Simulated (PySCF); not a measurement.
Choosing a molecule for a target property.

Each SMILES stands for a single optimised conformer of the isolated species, non-relativistic unless stated; the electronic structure was computed with PySCF and density fitting.

The conformers computed, where there is a choice (atom-mapped SMILES and torsion angles):
- `[CH2:1]=[CH:2][CH2:3][c:4]1[cH:5][cH:6][cH:7][s:8]1`: C1–C2–C3–C4 -121°, C2–C3–C4–C5 77°
- `[CH3:1][S:2][c:3]1[c:4]([Br:5])[n:6][cH:7][p:8][c:9]1[CH3:10]`: C1–S2–C3–C4 -75°
- `[CH3:1][Si@@H:2]([NH2:3])[Se:4][SiH3:5]`: C1–Si2–Se4–Si5 -80°, H–N3–Si2–C1 -27°, H–N3–Si2–C1 -177°
- `[CH3:1][CH2:2][CH2:3][P:4]1[CH2:5][CH:6]([CH3:7])[CH2:8]1`: C1–C2–C3–P4 177°, C2–C3–P4–C5 162°

Question: Wanted: electronic spatial extent ⟨r²⟩ about the centre of nuclear charge above 2000 bohr² (wB97X-D/def2-SVPD) and static isotropic polarisability above 107 au (wB97X-D/def2-SVPD), at PBE0-D3(BJ)/def2-SVP geometries. Which candidate meets both?
A. `C[Si@@H](N)[Se][SiH3]`
B. `C=CCc1cccs1`
C. `CCCP1CC(C)C1`
D. `CSc1c(Br)ncpc1C`

Answer: D. Computed values:
```
              species  electronic spatial extent ⟨r²⟩ about the centre of nuclear charge  static isotropic polarisability
C[Si@@H](N)[Se][SiH3]                                                         1150 bohr²                         103.8 au
          C=CCc1cccs1                                                         1289 bohr²                          99.8 au
         CCCP1CC(C)C1                                                         1667 bohr²                         109.7 au
      CSc1c(Br)ncpc1C                                                         2617 bohr²                         145.9 au
```

Question: Wanted: HOMO–LUMO gap below 9.8 eV (wB97X-D/def2-SVPD) and smallest rotational constant below 0.8 GHz (PBE0-D3(BJ)/def2-SVP), at PBE0-D3(BJ)/def2-SVP geometries. Which candidate meets both?
A. `C[Si@@H](N)[Se][SiH3]`
B. `C=CCc1cccs1`
C. `CSc1c(Br)ncpc1C`
D. `CCCP1CC(C)C1`

Answer: C. Computed values:
| species | HOMO–LUMO gap | smallest rotational constant |
| --- | --- | --- |
| CSc1c(Br)ncpc1C | 8.02 eV | 0.392 GHz |
| C=CCc1cccs1 | 9.60 eV | 0.914 GHz |
| C[Si@@H](N)[Se][SiH3] | 10.04 eV | 1.139 GHz |
| CCCP1CC(C)C1 | 10.37 eV | 0.770 GHz |

Wall times with 14 to 23 atoms in the input: PBE0-D3(BJ)/def2-SVP geometry optimisation (4 runs), 90 s to 6.6 min each; TDDFT wB97X-D/def2-SVPD (4 runs), 49 s to 19 min each. They ran on one thread of Arm Neoverse N1 or Arm Neoverse V1 (where recorded). The times give a sense of scale, and aren't a controlled comparison. Some hosts were shared with other jobs, which can slow a run.
